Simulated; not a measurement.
Computed with an electronic-structure code on PBE0-D4/def2-TZVP structures; ΔE is electronic, products minus reactants. CBS: MP2 limit from def2 TZ/QZ plus the TZ coupled-cluster correction, frozen cores. Functionals use def2-TZVPP. For Ge outer-core shells are correlated without core-valence functions, which leaves a few kJ/mol of doubt a bond. Scalar relativity is left out up to krypton. One conformer a species, not always the lowest.

`ClB1NCO1` + `Cl[SiH2][NH][GeH2][Cl]` → `B1NCO1` + `[Cl][GeH2][NH][SiH](Cl)Cl`  (redistribution)

Question: Is it downhill or uphill in electronic energy at CCSD(T)/CBS, and by how much? (Estimate.)

Answer: Computed: Downhill: ΔE = -5.3 kcal/mol.

Question: What do these levels give: PBE0-D4, B2PLYP, SCS-MP2/def2-TZVPP, CCSD(T)/def2-TZVPP, HF/def2-QZVPP, SCS-MP2/def2-QZVPP? (Estimate.)

Answer: The calculation gave: PBE0-D4 -4.3, B2PLYP -3.9, SCS-MP2/def2-TZVPP -4.1, CCSD(T)/def2-TZVPP -3.8, HF/def2-QZVPP -3.7, SCS-MP2/def2-QZVPP -5.0 kcal/mol.

Largest T1 diagnostic among the species: 0.014.

The D4 term adds −1.6 kcal/mol with B3LYP and −0.9 kcal/mol with PBE0; it sums over pairs of atoms, weighted by their polarisabilities, and B3LYP, whose exchange is more repulsive, gets the larger term.

B3LYP here is the variant with VWN-RPA as its local correlation; programs differ in this.

Wall-clock times of runs on species here (8 to 10 atoms): PBE0-D4/def2-TZVPP single point (4 runs), 1.6 to 6.5 s each on 2 threads, plus one NVIDIA H100 GPU for 2 of the runs; PBE0-D4/def2-TZVP vibrational analysis (2 runs), 62 s to 2.7 min each on 2 threads. They ran on various AMD EPYC and Arm Neoverse processors. The hosts and some GPUs were shared with other jobs. The program was a development build.
